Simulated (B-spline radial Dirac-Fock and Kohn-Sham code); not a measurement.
# Es⁵⁺: photoemission with 8590 eV photons

System: Es⁵⁺, configuration 1s2 2s2 2p6 3s2 3p6 3d10 4s2 4p6 4d10 4f14 5s2 5p6 5d10 5f8 6s2 6p6.

These are calculated numbers from a radial B-spline solver; the model is Dirac-Hartree-Slater photoionisation with all multipoles and Dirac-Fock thresholds. The asymmetry parameter β is from the dipole term alone. Kinetic energies are from the vacuum level. Open shells are spread statistically over j, without multiplet splitting.

```
subshell  electrons  binding (eV)  kinetic (eV)  σ (kb)     β
      3s          2        7067.1        1522.9    6.81  1.63
   3p1/2          2        6645.1        1944.9    10.4  1.38
   3p3/2          4        5347.8        3242.2    24.2  1.48
   3d3/2          4        4697.4        3892.6    25.2  1.23
   3d5/2          6        4449.1        4140.9       ?     ?
      4s          2        1966.8        6623.2    2.41  1.72
   4p1/2          2        1771.6        6818.4    3.23  1.68
   4p3/2          4        1418.0        7172.0    6.56  1.72
   4d3/2          4        1111.2        7478.8    5.30  1.43
   4d5/2          6        1048.0        7542.0    6.77  1.31
   4f5/2          6         642.2        7947.8    1.44  0.95
   4f7/2          8         625.3        7964.7    1.73  0.90
      5s          2         516.0        8074.0   0.701  1.73
   5p1/2          2         434.1        8155.9   0.870  1.71
   5p3/2          4         344.4        8245.6    1.68  1.75
   5d3/2          4         221.6        8368.4    1.13  1.45
   5d5/2          6         208.0        8382.0    1.43  1.31
   5f5/2       3.43         75.37        8514.6   0.120  0.93
   5f7/2       4.57         73.27        8516.7   0.142  0.89
      6s          2         129.7        8460.3   0.159  1.74
   6p1/2          2         101.1        8488.9   0.175  1.72
   6p3/2          4         83.44        8506.6   0.319  1.76
```

Q: What are σ and β for 3d5/2?

A: σ = 32.3 kb, the largest of all subshells and 24 % of the total, and β = 1.25.
